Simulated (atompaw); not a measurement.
Plane-wave convergence, PAW (atompaw) potential for radium (Ra)

```json
{"Element": "Ra", "Generator": "atompaw 4.2.0.5", "Type": "PAW", "Functional": "PBE", "Relativity": "non-relativistic", "Frozen core": "[Xe] 4f14 5d10", "Valence charge": "10", "Reference configuration": "6s2 6p6 6d0 7s1.75 7p0.25", "Partial waves": "6s (bound): rc 3.00 bohr; 7s (bound): rc 3.00 bohr; 6p (bound): rc 2.90 bohr; 7p (bound): rc 3.00 bohr; 6d (bound, empty): rc 3.00 bohr; 6d channel at 1.8 Ry: rc 3.00 bohr", "Local potential": "troulliermartins scheme with l = 3 at 0.5 Ry, radius 2.05 bohr", "Core correction": "smooth core density matched at 2.05 bohr", "Augmentation charge": "besselshape compensation charge, radius 3.00 bohr; PAW radius 3.00 bohr; waves and projectors: custom polynom2 7 10 vanderbiltortho"}
```

The pseudo-atom Hamiltonian at the reference potential is diagonalised in spherical Bessel functions j_l(qr) that vanish at 20 bohr, with q² up to the cutoff. All-electron valence levels (Ry): 6s -2.1104, 7s -0.2287, 6p -1.2803, 7p -0.1057, 6d -0.2053.

Question: How do the lowest levels (Ry) of each channel move with the cutoff, and are there ghosts?

Answer:

```
cutoff (Ry)     s #1     s #2     s #3     p #1     p #2     p #3     d #1    d #2     f #1  Σ f·Δε (mRy)
          8  -2.1090  -0.2289  -0.0043  -1.2616  -0.1042   0.0360  -0.1972  0.0230   0.0656         115.6
         10  -2.1096  -0.2327  -0.0057  -1.2742  -0.1052   0.0356  -0.2023  0.0223   0.0654          45.0
         12  -2.1097  -1.3507  -0.2280  -1.2773  -0.1054   0.0355  -0.2043  0.0220   0.0653          20.8
         18  -4.5087  -2.1096  -0.2286  -1.2785  -0.1055   0.0354  -0.2047  0.0219   0.0648          12.9
         21  -5.5013  -2.1099  -0.2286  -1.2797  -0.4316  -0.1054  -0.2050  0.0219   0.0645           4.8
         25  -6.3714  -2.1102  -0.2287  -1.4839  -1.2776  -0.1056  -0.2051  0.0219   0.0638          16.7
         30  -7.4649  -2.1102  -0.2287  -2.3052  -1.2799  -0.1056  -0.2051  0.0219   0.0619           2.8
         35  -8.2581  -2.1103  -0.2287  -2.9960  -1.2800  -0.1056  -0.2052  0.0219   0.0530           2.0
         45  -8.9010  -2.1104  -0.2287  -3.7993  -1.2802  -0.1056  -0.2052  0.0218  -0.0209           0.7
         50  -9.0256  -2.1104  -0.2287  -3.9645  -1.2802  -0.1056  -0.2053  0.0218  -0.0481           0.5
         55  -9.0602  -2.1104  -0.2287  -4.0581  -1.2802  -0.1056  -0.2053  0.0218  -0.0672           0.5
        400  -9.0853  -2.1104  -0.2287  -4.1445  -1.2803  -0.1056  -0.2053  0.0218  -0.0919           0.0
```

Result: ghost states, extra bound levels that the all-electron valence spectrum of the same l lacks: s at -123.6 eV, p at -56.4 eV (a true bound ghost makes a file unfit for plane-wave use); 10 mRy is reached at 30 Ry and 1 mRy at 45 Ry.

Run time: the atompaw run behind this took 3 s on one thread (processor not recorded).
